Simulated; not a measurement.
Born–Oppenheimer molecular dynamics of AlBrF₂H₂ (6 atoms, charge 0, multiplicity 1). It starts at the highest image of a converged band, a first-order saddle point between two minima.

The calculation used an electronic-structure code, RKS LDA/def2-mTZVP.

* ensemble: NVE (velocity Verlet)
* time step: 0.5 fs
* steps asked: 200
* starting velocities drawn for: 100 K
* seed: 7840

First frame:

```xyz
6
Properties=species:S:1:pos:R:3
Al -0.030 -0.087 0.082
H -0.036 0.300 1.648
F 1.363 0.177 -0.750
F -1.472 -0.092 -0.706
Br 0.213 -2.521 0.950
H 0.117 -1.309 1.851
```

Task: What does the run give?

Result: All steps were run.

| Item | Value |
| --- | --- |
| steps done | 200 |
| time covered | 100 fs |
| mean temperature over the second half | 197 K |
| spread of the potential energy over the second half | 5.6 meV per atom |
| mean potential energy of the second half above the start | -8.4 meV per atom |

The conserved energy stayed within 0.016 meV per atom of its start (net change 0.0097 meV per atom), so the integration is sound. The kinetic energy rose, since the run started high on the potential surface and went downhill. A run of 0.1 ps of so small a system gives no equilibrium averages. The orbitals stay closed-shell, which can raise the energy where a bond breaks towards radicals; this wasn't checked here.

Task: What happens to the structure?

Result: Between its relaxed ends the band would form H2–H6 and break Al1–H2, Br5–H6. These pairs go: H2–H6 1.63 → 3.52 Å, Al1–H2 1.61 → 1.55 Å, Br5–H6 1.51 → 1.46 Å. In the last frame they stand as before the step (other bonds may differ from the relaxed reactants and products). It ends as one piece, AlBrF2H2. Pairs count as bonded within 1.25 times the sum of covalent radii (0.12 Å more for H–H). Another seed would give other details.

Task: How do temperature and energy run in time?

Result: 
```
time (fs)  T (K)  potential energy less start (eV)  conserved less start (meV/atom)
        0    100                             0.000                             0.00
        8     53                             0.024                             0.01
       16     67                             0.017                             0.00
       24     92                             0.004                             0.01
       32    147                            -0.024                             0.01
       40    233                            -0.069                             0.01
       48    264                            -0.085                             0.01
       56    271                            -0.088                             0.01
       64    242                            -0.074                             0.00
       72    249                            -0.077                             0.00
       80    199                            -0.051                             0.00
       88    134                            -0.017                             0.01
       96     92                             0.004                             0.01
```

Time of the run: 3.2 min on 2 threads of Arm Neoverse V2, on a shared host, peak memory 0.13 GiB.
